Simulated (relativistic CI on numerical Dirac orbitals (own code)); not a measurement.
# Judd-Ofelt analysis for Pa³⁺

Computed by Dirac-Coulomb-Breit CI, orbitals from a KLI potential per configuration, model QED (radiative potential, 1s self-energy scaled to tabulated hydrogen-like ionisation energies), valence Slater integrals scaled by 0.75 (own radial code, finite nucleus).

Configuration 5f2 alone, in intermediate coupling. Take Ω₂ = 0.35, Ω₄ = 0.64, Ω₆ = 2.83 (10⁻²⁰ cm²) and refractive index n = 1.98 as given. A_ED = 64π⁴e²ν³ n(n² + 2)²/[27h(2J + 1)] Σ Ω_λ |U^λ|², in Gaussian units with ν in cm⁻¹, and A_MD is n³ times the free-ion magnetic-dipole rate; a dash marks a rate that is forbidden or under 2 % of the level's free-ion decay.

Emitting level 3F_4 at 12116 cm⁻¹ (radiative decay alone: multiphonon quenching in a host is left out, and the level can lie too high or too low):

```csv
To,ν (cm⁻¹),U² squared,U⁴ squared,U⁶ squared,Free-ion A(M1) (s⁻¹)
3H_4,12116,0.0003,0.0053,0.0240,0.124
3F_2,7994,0.0002,0.0172,0.0080,-
3H_5,7884,0.0608,0.1642,0.6774,0.315
1G_4,5092,0.0887,0.1724,0.4300,1.21
3F_3,4940,0.0068,0.0100,0.0816,1.41
3H_6,4035,0.3710,0.3157,0.4652,-
```

Give the rates, branching ratios and the radiative lifetime.

The rates are:

```csv
To,λ (nm),A_ED (s⁻¹),A_MD (s⁻¹),β (%)
3H_4,825,78.7,0.963,8.6
3F_2,1251,10.7,0,1.1
3H_5,1268,621,2.44,67.0
1G_4,1964,111,9.41,13.0
3F_3,2024,17.9,10.9,3.1
3H_6,2479,67.1,0,7.2
```

τ_rad = 1.08e-03 s. Computed level positions enter as ν³, so measured ones would change the rates. For the strongest line (1268 nm) and an assumed effective width Δλ = 48 nm (300 cm⁻¹), the Füchtbauer-Ladenburg formula σ = λ⁴A/(8πcn²Δλ) gives a peak emission cross-section of 1.1 × 10⁻²⁰ cm². The line to 3H_6 has a large U² element and is therefore hypersensitive to the surroundings through Ω₂.

Run time: the calculation behind this took 0.18 s of wall time on one thread (processor not recorded).
